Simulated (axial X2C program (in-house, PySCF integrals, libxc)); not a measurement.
# Worked dissociation energy of TsF: MP2, spin-free

Calculated with an in-house all-electron X2C program for linear molecules (integrals from PySCF). Spin-free means the one-electron spin-free X2C Hamiltonian. Basis: Ts dyall-cv3z [14s16p11d8f1g], F dyall-av3z [7s6p3d2f] (cores contracted in-house); Gaussian nuclei, density fitting, unrestricted open shells. Masses: Ts 294 u (mass number), F 18.998 u.

Molecular state: M_S = 0, Λ = 0 (closed shell).

Correlated methods: 14 electrons correlated (number of frozen shells: Ts 6 s, 5 p, 4 d, 2 f; F 1 s), 244 virtual spin orbitals or spinors in MP2.

```
E(Ts) (2M_S = 1, M_L = 0) : -53032.773111 hartree
E(F) (2M_S = 1, M_L = 0)  : -99.714646 hartree
E(TsF) at Re              : -53132.605070 hartree
ωe                        : 557.1 cm⁻¹
ωexe                      : 2.21 cm⁻¹
```

Question: Work out De and D0.

Answer: De = -53032.773111 + (-99.714646) − (-53132.605070) = 0.11731 hartree = 3.192 eV. The zero-point energy is ωe/2 − ωexe/4 = 278 cm⁻¹ = 0.034 eV, so D0 = 3.158 eV.

The state is a single determinant with fixed occupations, the lowest that a limited PBE0 search found. Closed shells are restricted here (equal orbitals for both partners); the stretched side of such a curve lies too high. Dissociation energies refer to the lowest single-determinant-based atoms at the same level and basis. With the outer-core shells frozen, correlated bond lengths of heavy atoms tend to come out a few hundredths of an ångström too long. Spin–orbit coupling changes these values markedly for this molecule (Re by over 0.02 Å or De by over 0.25 eV), so the spin-free numbers are a model. Spin-free De lacks the spin–orbit lowering of the heavy p-block atom, a tenth of an eV or more for 4p and 5p, up to an eV for 6p and one to two eV for 7p atoms, less what an open-shell molecule gains itself.

Each atomic determinant is the lowest at this level and need not be a pure term. Totals compare only within one Hamiltonian and basis.

Time and hardware: a run of the calculation behind this (2 atoms in its input) took 6.1 s of wall time on one thread of Intel Xeon at 2.3 GHz. The host was shared with other jobs, which can slow a run.
